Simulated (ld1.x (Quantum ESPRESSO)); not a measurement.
# Configuration tests for Fr (TM)

* Element: francium
* Generator: ld1.x (Quantum ESPRESSO) 7.5
* Type: norm-conserving Troullier–Martins (Kleinman–Bylander form)
* Functional: PBEsol
* Relativity: scalar-relativistic
* Frozen core: [Rn]
* Valence charge: 1
* Reference configuration: 6d1 7s0 7p0
* Partial waves: 7p (bound, empty): rc 4.20 bohr; 6d (bound): rc 4.20 bohr; 7s (bound, empty): rc 3.20 bohr
* Local potential: the s channel
* Core correction: a·sin(br)/r model core inside 1.85 bohr

Energies are relative to the spin-unpolarised reference configuration 6d1 7s0 7p0; without spin polarisation the order of configurations can differ from experiment.

Q: Give the all-electron excitation energy and the error of the potential for: 6d0 7s1 7p0; 6d0 7s0.5 7p0; 6d0 7s0 7p1; 6d0.5 7s0.5 7p0.

A:

| valence configuration | charge | ΔE all-electron (eV) | error AE − PS (meV) |
| --- | --- | --- | --- |
| 6d0 7s1 7p0 | 0 | -1.921 | -1.3 |
| 6d0 7s0.5 7p0 | +0.5 | -0.400 | -0.1 |
| 6d0 7s0 7p1 | 0 | -0.328 | -9.8 |
| 6d0.5 7s0.5 7p0 | 0 | -0.950 | -0.1 |

Note: ghost state, extra bound levels that the all-electron valence spectrum of the same l lacks: p at -62.0 eV. A true bound ghost makes a file unfit for plane-wave use.

Run time: the run behind this took 3.8 s (wall time) on one thread (processor not recorded).
